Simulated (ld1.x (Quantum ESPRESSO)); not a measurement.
Before and after: ultrasoft potential for polonium

- Element: Po
- Generator: ld1.x (Quantum ESPRESSO) 7.5
- Type: ultrasoft
- Functional: PBEsol
- Relativity: scalar-relativistic
- Frozen core: [Xe] 4f14 5d10
- Valence charge: 6
- Reference configuration: 6s1.75 6p4.25
- Partial waves: 6s (bound): rcut 1.75, rcutus 2.10 bohr; 6s channel at 2 Ry: rcut 1.75, rcutus 2.10 bohr; 6p (bound): rcut 2.30, rcutus 2.55 bohr; 6p channel at 0.05 Ry: rcut 2.30, rcutus 2.55 bohr
- Local potential: all-electron potential smoothed inside 2.50 bohr (lloc = -1)
- Core correction: a·sin(br)/r model core, default radius (core density twice the valence density)
- Augmentation charge: built from norm-conserving waves at rcut, not smoothed further

All-electron outer shells of the reference configuration (PBEsol, scalar-relativistic, ld1.x):

| shell | level (eV) | outermost node (bohr) | outermost maximum (bohr) |
| --- | --- | --- | --- |
| 5p | -106.57 | 0.47 | 0.83 |
| 5d | -33.60 | 0.50 | 0.99 |
| 6s | -17.22 | 0.96 | 1.79 |
| 6p | -5.81 | 1.11 | 2.30 |

Change: waves 6p (bound): rcut 1.88, rcutus 2.00 bohr; 6p channel at 0.05 Ry: rcut 1.88, rcutus 2.00 bohr.

Cutoffs: the cutoffs (Ry, on a coarse ladder) from which the occupation-weighted sum of valence levels, in a spherical-Bessel basis at the reference potential, stays within 10 and 1 mRy of its value at 400 Ry; they do not see the model core or the augmentation charge, which bear on the density cutoff. Errors are all-electron minus pseudo energies relative to the spin-unpolarised reference configuration.

**Question.** What does the change do?

**Answer.** The potential gets harder (8 Ry and 12 Ry → 12 Ry and 21 Ry); of the 7 tests that both files solve, the error grows in 0 and shrinks in 1 by more than 15 % and 0.3 meV (median size 17.6 → 15.2 meV); neither file shows a bound ghost. A smaller radius makes the pseudo-wave follow the all-electron one further in, where it bends more sharply, so more plane waves are needed.

```tsv
quantity	base	changed
cutoff, loose	8 Ry	12 Ry
cutoff, tight	12 Ry	21 Ry
bound ghosts	none	none
error for 6s2 6p4, meV [ΔE -2.84 eV]	-1.2	-0.9
error for 6s2 6p3, meV [ΔE 6.41 eV]	-8.2	-7.6
error for 6s2 6p2, meV [ΔE 23.46 eV]	-49	-49
error for 6s1 6p5, meV [ΔE 8.65 eV]	-18	-15
error for 6s2 6p0, meV [ΔE 83.64 eV]	-424	-445
error for 6s1 6p4, meV [ΔE 18.60 eV]	-42	-42
error for 6s2 6p4.3, meV [ΔE -4.23 eV]	-1.6	-1.4
lowest overlap eigenvalue by channel	s 0.42, p 0.51	s 0.42, p 0.29
```

Cost: of two timed runs behind this, the shorter took 1.7 s of wall time and the longer 1.8 s, on one thread (processor not recorded).
